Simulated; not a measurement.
Reactions of `O[SiH](F)NBS`.

Isolated molecules relaxed with PBE0-D4/def2-TZVP; ΔE leaves out vibrations. CBS: MP2 limit from def2 TZ/QZ plus the TZ coupled-cluster correction, frozen cores. This one scheme is used for every species. Functionals use def2-TZVPP. Open shells (•) are unrestricted, without spin–orbit coupling. Each species was taken in one conformer, which may not be the lowest.

```csv
reaction,CCSD(T)/CBS(def2) (kJ/mol)
`O[SiH](F)NBS` → `[BH]S`• + `[NH][SiH](O)F`•,?
`O[SiH](F)NBS` + `N[SiH3]` → `[SiH3]NBS` + `N[SiH](O)F`,-7
`O[SiH](F)NBS` + `C[SiH](O)O` → `C[Si@H](O)O[Si@@H](O)F` + `NBS`,?
`O[SiH](F)NBS` + `[SiH3]P` → `PBS` + `O[SiH](F)N[SiH3]`,52
`O[SiH](F)NBS` → `O[Si]F` + `NBS`,?
`O[SiH](F)NBS` + `CC(C)[SiH3]` → `CC(C)BS` + `O[SiH](F)N[SiH3]`,43
`O[SiH](F)NBS` + H₂S → `SBS` + `N[SiH](O)F`,31
`O[SiH](F)NBS` + `FCC[SiH3]` → `FCCBS` + `O[SiH](F)N[SiH3]`,43
`O[SiH](F)NBS` + `C=C(F)[SiH2]O` → `C=C(F)BS` + `O[SiH2]N[SiH](O)F`,5
`O[SiH](F)NBS` + H₂ → `O[SiH2]F` + `NBS`,52
```

Question: Fill in the missing values. (An estimate is asked.)

Answer: The calculation gave: `O[SiH](F)NBS` → `[BH]S`• + `[NH][SiH](O)F`•: +601.5 kJ/mol; `O[SiH](F)NBS` + `C[SiH](O)O` → `C[Si@H](O)O[Si@@H](O)F` + `NBS`: -75.7 kJ/mol; `O[SiH](F)NBS` → `O[Si]F` + `NBS`: +207.5 kJ/mol.

Largest T1 diagnostic: 0.018, for `[BH]S`•.

Wall times of runs on species here (2 to 14 atoms): PBE0-D4/def2-TZVPP single point (24 runs), 0.05 to 14 s each on 2 to 4 threads, plus one NVIDIA H100 GPU for 2 of the runs; PBE0-D4/def2-TZVP vibrational analysis (19 runs), 0.15 s to 3.7 min each on 2 to 4 threads. They ran on various AMD EPYC, Arm Neoverse and Intel Xeon processors (where recorded). Some hosts and some GPUs were shared with other jobs. The program was a development build.
